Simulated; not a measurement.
`[SiH3][SiH2][SeH]` + `B[SiH2]C=O` → `B[SiH2][SiH2][SiH3]` + `O=C[SeH]`  (redistribution)

Computed with an electronic-structure code on PBE0-D4/def2-TZVP structures; ΔE is electronic, products minus reactants. CCSD(T)/CBS is the MP2 limit (def2-TZVPP, def2-QZVPP) plus CCSD(T) − MP2 in def2-TZVPP, frozen cores. DFT in def2-TZVPP. For Se outer-core shells are correlated without core-valence functions, which leaves a few kJ/mol of doubt a bond. Scalar relativity is left out up to krypton. Each species was taken in one conformer, which may not be the lowest.

```
             level  ΔE (kJ/mol)
            PBE-D4          3.7
         revPBE-D4          3.0
          BHLYP-D4         31.4
              BLYP         15.5
           r2SCANh         14.3
SCS-MP2/def2-TZVPP         29.8
      HF/CBS(def2)         52.2
    CCSD/CBS(def2)         34.9
```

(1) What does CCSD(T)/CBS give? (An estimate is asked.)

(2) What do rigid-rotor, harmonic-oscillator terms from PBE0-D4/def2-TZVP frequencies (298.15 K, 1 bar) make of the CCSD(T)/CBS value? (Estimate.)

Largest T1 diagnostic among the species: 0.016.

Answers

(1) The calculation gave: +29.0 kJ/mol. The listed levels differ from it by -25.3, -26.0, 2.4, -13.5, -14.7, 0.8, 23.2, 5.9 kJ/mol.

(2) Computed: ΔZPE = +1.6 kJ/mol, ΔH = +30.1 kJ/mol, ΔS = -5 J/(mol·K), ΔG = +31.6 kJ/mol. Modes under 50 cm⁻¹ make the entropy rough.

At CCSD(T), def2-SVP lies −9.1 kJ/mol from the extrapolated value and def2-TZVPP −6.2 kJ/mol. In def2-TZVPP, CCSD(T) changes the Hartree–Fock value by −28.6 kJ/mol (the triples alone add −5.9 kJ/mol) and MP2 changes it by −26.8 kJ/mol.

CCSD(T)/CBS has its own doubt, a few kJ/mol and more with outer-core shells, so smaller differences from it don't rank the levels.

Wall times of runs on species here (5 to 13 atoms): revPBE-D4/def2-TZVPP single point (4 runs), 2 to 3 s each; PBE0-D4/def2-TZVPP single point (4 runs), 2.9 to 4.7 s each; CCSD(T)/def2-SVP single point (4 runs), 3.1 to 4.6 s each; MP2/def2-QZVPP single point (4 runs), 16 to 27 s each; PBE0-D4/def2-TZVP relaxation (4 runs), 23 to 95 s each; PBE0-D4/def2-TZVP vibrational analysis (4 runs), 69 s to 3 min each. They ran on 2 to 4 threads of Arm Neoverse N1 or Arm Neoverse V1 (where recorded). Some hosts were shared, so the times are rough. The program was a development build.
